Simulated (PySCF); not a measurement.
Species: C₅H₁₃NOSi.
SMILES: `[SiH2]1C[C@@H](CN1)COC`

The calculation used TDDFT PBE0/def2-SVPD, vertical, gas phase, core orbitals frozen in the response in PySCF 2.14.0, density-fitted response routines. The structure is a single PBE0-D3(BJ)/def2-SVP conformer in the gas phase; no vibrational or solvent corrections.

For one non-degenerate pair of states in vacuum, A = 0.6670 f ν̃² s⁻¹ with ν̃ in cm⁻¹, τ = 1/A, |μ|² = 3f / (2ΔE) in atomic units, and the integrated cross-section is ∫σ dE = 109.76 f Mb·eV.

These lifetimes count emission to the ground state at the vertical energy alone; relaxation of the geometry and all other decay channels are left out.

Energies and rates of the computed singlets with f of 0.002 or more:

| state | λ (nm) | A (s⁻¹) |
| --- | --- | --- |
| S1 | 216.9 | 9.13×10⁶ |
| S2 | 208.1 | 5.34×10⁶ |
| S3 | 186.8 | 1.62×10⁷ |
| S4 | 183.3 | 7.31×10⁶ |
| S5 | 180.2 | 6.86×10⁶ |
| S6 | 177.9 | 4.29×10⁷ |
| S7 | 176.4 | 2.18×10⁷ |
| S8 | 166.9 | 4.45×10⁷ |
| S9 | 165.2 | 5.06×10⁶ |
| S10 | 163.6 | 2.22×10⁷ |

Problem. Which f and |μ| stand behind these rates?

Solution. f = A / (0.6670 ν̃²), and |μ| follows from f:

```json
{"state": "S1", "f": "0.0064", "|μ| (D)": "0.55", "τ": "110 ns", "main configurations (H = HOMO, L = LUMO)": "H→L+1 (62%), H→L (36%)"}
{"state": "S2", "f": "0.0035", "|μ| (D)": "0.39", "τ": "190 ns", "main configurations (H = HOMO, L = LUMO)": "H→L (53%), H→L+1 (33%), H→L+2 (10%)"}
{"state": "S3", "f": "0.0085", "|μ| (D)": "0.58", "τ": "62 ns", "main configurations (H = HOMO, L = LUMO)": "H→L+2 (67%), H→L+3 (16%)"}
{"state": "S4", "f": "0.0037", "|μ| (D)": "0.38", "τ": "140 ns", "main configurations (H = HOMO, L = LUMO)": "H→L+3 (61%), H→L+4 (17%), H→L+2 (11%)"}
{"state": "S5", "f": "0.0033", "|μ| (D)": "0.36", "τ": "150 ns", "main configurations (H = HOMO, L = LUMO)": "H→L+5 (51%), H→L+4 (22%), H→L+3 (15%)"}
{"state": "S6", "f": "0.020", "|μ| (D)": "0.88", "τ": "23 ns", "main configurations (H = HOMO, L = LUMO)": "H-1→L (42%), H→L+5 (22%), H→L+4 (20%)"}
{"state": "S7", "f": "0.010", "|μ| (D)": "0.62", "τ": "46 ns", "main configurations (H = HOMO, L = LUMO)": "H-1→L (33%), H→L+4 (28%), H→L+5 (17%)"}
{"state": "S8", "f": "0.019", "|μ| (D)": "0.81", "τ": "22 ns", "main configurations (H = HOMO, L = LUMO)": "H→L+6 (63%), H→L+7 (20%)"}
{"state": "S9", "f": "0.0021", "|μ| (D)": "0.27", "τ": "200 ns", "main configurations (H = HOMO, L = LUMO)": "H-1→L+1 (84%), H-1→L (8%)"}
{"state": "S10", "f": "0.0089", "|μ| (D)": "0.56", "τ": "45 ns", "main configurations (H = HOMO, L = LUMO)": "H-1→L+2 (65%), H→L+7 (12%), H-1→L (8%)"}
```

Problem. What is the integrated cross-section of all computed states together?

Solution. Σf = 0.086 over S1 to S10, so 109.76 × Σf ≈ 9.39 Mb·eV.

Problem. Suppose S1 emitted 0.3 eV lower with the same transition dipole. How would A change?

Solution. At fixed |μ|, A goes as the cube of the energy: (5.42/5.72)³ = 0.85, which makes τ about 130 ns.

Problem. How much energy does a mole of photons resonant with S8 carry?

Solution. 7.428 eV × 96.485 = 717 kJ/mol (171 kcal/mol).

All these states lie below the vertical ionisation energy of 8.29 eV (ΔSCF).

The run took 9.1 min of wall time (grids of density and orbitals included) on one thread, AMD EPYC (x86_64), shared host with 64 logical CPUs at a one-minute load of 55, and the process peaked at 1.1 GiB of memory.
